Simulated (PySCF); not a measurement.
Ds⁷⁰⁺: ionisation energy

Ds⁷⁰⁺ [Kr] 4d4 [4d3/2^4, M_J = 0] → Ds⁷¹⁺ [Kr] 4d3 [4d3/2^3, M_J = 3/2], as a difference of total energies. Calculation: PySCF 2.14, in an even-tempered Gaussian basis (15 s from 14 bohr⁻², ratio 2.8; 14 p from 19 bohr⁻², ratio 2.8; 9 d from 19 bohr⁻², ratio 2.8; 3 f from 70 bohr⁻², ratio 3); the two-component X2C-1e Hamiltonian. Correlated levels: [Ar] 3d10 frozen; the 86 highest virtual spinors dropped. "Screened" scales the spin-orbit matrix elements by Boettger's factors to mimic the two-electron term; Breit and QED terms are absent.

```tsv
method	ionisation energy (eV)
GHF (spin-free)	5221.9
GMP2 (spin-free)	5221.7
GHF (screened spin-orbit)	5299.7
GMP2 (screened spin-orbit)	5300.2
```

Breit and QED terms and the two-electron picture change are absent.

The spin-free rows relax to the high-spin LS determinant and lack the spin-orbit shift.

The labels give the starting determinants; with spin-orbit coupling the two ends relaxed to ⟨J²⟩ = 0.00, ⟨L²⟩ = 2.93, ⟨S²⟩ = 2.93 and ⟨J²⟩ = 3.75, ⟨L²⟩ = 7.84, ⟨S²⟩ = 2.50.

For comparison: 5300 ± 60 eV (theoretical estimate listed by NIST; NIST Atomic Spectra Database, ionization energies).
